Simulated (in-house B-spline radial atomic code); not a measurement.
Ionising Rf XCII (Rf91+) with different functionals

Computed with a B-spline radial code for spherical atoms: scalar-relativistic (spin-free X2C) Hamiltonian, Fermi nucleus of rms radius 5.95324 fm, spin-polarised at highest spin, spherical fractional occupations for the functionals. The ionisation energy is the difference of two self-consistent energies, [Ne] 3s2 3p1 → [Ne] 3s2, without Breit or QED terms; ε is the level of the shell that loses the electron (its least bound occupied spin orbital). There is no spin-orbit coupling in this Hamiltonian.

Hybrids are left out here: with spherical fractional occupations of an open shell their exact exchange keeps a self-interaction that integer-occupation calculations don't have.

```csv
method,rung,ΔSCF (eV),-ε(3p) (eV)
LDA exchange-only,LDA,14541.9,14448.8
AM05,GGA,14543.5,14451.2
PW91,GGA,14548.5,14455.8
BP86,GGA,14548.5,14455.7
RPBE,GGA,14545.8,14453.9
M06-L,meta-GGA,14538.4,14448.8
```

Question: Among the functionals, which spreads more, the ΔSCF values or the orbital energies?

Answer: The ΔSCF values: ΔSCF values span about 10.1 eV and the orbital energies 7.0 eV.

Question: How do they compare with the NIST value?

Answer: NIST lists 16000 eV ± 300 (tabulated theory, ground level to ground level). Errors run from -1461.6 to -1451.5 eV. The correlated functionals all miss on the same side by more than they spread, so the cause is common to them (spin-orbit coupling, Breit-QED terms, multiplet and fine-structure energies, or a listed next ion that isn't the cheapest removal here) and closeness doesn't rank the functionals.

Run times: 6 timed runs behind this took 0.17 to 2.1 s of wall time each (median 0.21 s), on one thread (processor not recorded).
